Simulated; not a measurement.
The same hydrolysis along the group B, Ga, In.

Program: an electronic-structure code. Geometries: PBE0-D4/def2-TZVP. ΔE: electronic, gas phase. CCSD(T)/CBS is the MP2 limit (def2-TZVPP, def2-QZVPP) plus CCSD(T) − MP2 in def2-TZVPP, frozen cores. This one scheme is used for every species. Functionals use def2-TZVPP. B3LYP here is the variant with VWN-RPA as its local correlation; programs differ in this. def2 core potentials past Kr. For Ga, In outer-core shells are correlated without core-valence functions, which leaves a few kJ/mol of doubt a bond. Scalar relativity is left out up to krypton. One conformer a species, not always the lowest.

```tsv
reaction	MP2/CBS(def2) (kJ/mol)	PBE0-D4 (kJ/mol)	B3LYP-D4 (kJ/mol)	B2PLYP (kJ/mol)
`COB(C)S` + H₂O → `COB(O)S` + CH₄	-113	-116	-123	-124
`C[O][Ga]([CH3])[SH]` + H₂O → `C[O][Ga]([OH])[SH]` + CH₄	-60	-59	-66	-70
`C[O][In]([CH3])[SH]` + H₂O → `C[O][In]([OH])[SH]` + CH₄	-36	-33	-42	-44
```

Question: Give the CCSD(T)/CBS values in the same order. (An estimate is asked.)

Answer: The calculation gave: -114, -59, -37 kJ/mol.

Largest T1 diagnostic: 0.016, for `C[O][In]([OH])[SH]`.

Wall-clock times of runs on species here: PBE0-D4/def2-TZVP vibrational analysis (5 runs), 0.8 s to 3.4 min each. They ran on 2 to 4 threads of AMD EPYC 7R13 or AMD EPYC 9B14 (where recorded), plus one NVIDIA H100 GPU for 2 of the runs. Some shared hosts and GPUs; development build.
